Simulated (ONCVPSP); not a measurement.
## Pseudopotential generation for Cl: ONCV, LDA (Perdew-Wang 92), scalar-relativistic.

Cl, optimised norm-conserving Vanderbilt (ONCV), made with ONCVPSP 4.0.1 (LDA (Perdew-Wang 92), scalar-relativistic). Core [Ne], reference 3s2 3p3 (charge +2). Waves: 3s: rc 1.05 bohr, ncon 4, nbas 7, qcut 6 1/bohr, 2 projectors, debl 3.9 Ha; 3p: rc 1.10 bohr, ncon 4, nbas 8, qcut 8.9 1/bohr, 2 projectors, debl 3.2 Ha; d scattering state at 0.16 Ha: rc 1.15 bohr, ncon 4, nbas 9, qcut 9.9 1/bohr, 2 projectors, debl 1.6 Ha. Local part: polynomial inside 1.05 bohr (lpopt 5, dvloc0 4 Ha). Core correction: none.

In the d channel the program set the typed energies aside and used 0.050, 1.650 Ha.

All-electron outer shells of the reference configuration (LDA (PZ), scalar-relativistic, ld1.x):

```
shell  level (eV)  outermost node (bohr)  outermost maximum (bohr)
   2s     -279.56                   0.12                      0.36
   2p     -219.56                      –                      0.30
   3s      -44.87                   0.55                      1.24
   3p      -31.77                   0.53                      1.34
```

Question: Does the generator finish with these settings?

Answer: Yes, a potential is produced and its reference levels are reproduced.

Question: Estimate the cutoffs (Ha) at which the residual kinetic energy of the hardest occupied pseudo-wave falls to 1 and 0.1 mHa per electron.

Answer: 89 Ha and 115 Ha.

Question: Does the potential have ghost states?

Answer: Ghosts flagged at negative energy: s at -225.4 eV; GHOST(+) flags only above 600 eV. A true bound ghost makes a file unfit for plane-wave use.

Question: Which valence shell sets the plane-wave cutoff?

Answer: 3s: 89 Ha for 1 mHa per electron, against 30 Ha for 3p.

Question: Tests: 3s2 3p5; 3s2 3p4; 3s2 3p2; 3s1 3p5. Which has the largest error in its energy relative to the reference configuration, and how large is it?

Answer: 3s2 3p5, with +25 meV (all-electron minus pseudo) on -39.50 eV.

Timing: the ONCVPSP run behind this needed 3.3 s of wall time on one thread (processor not recorded).
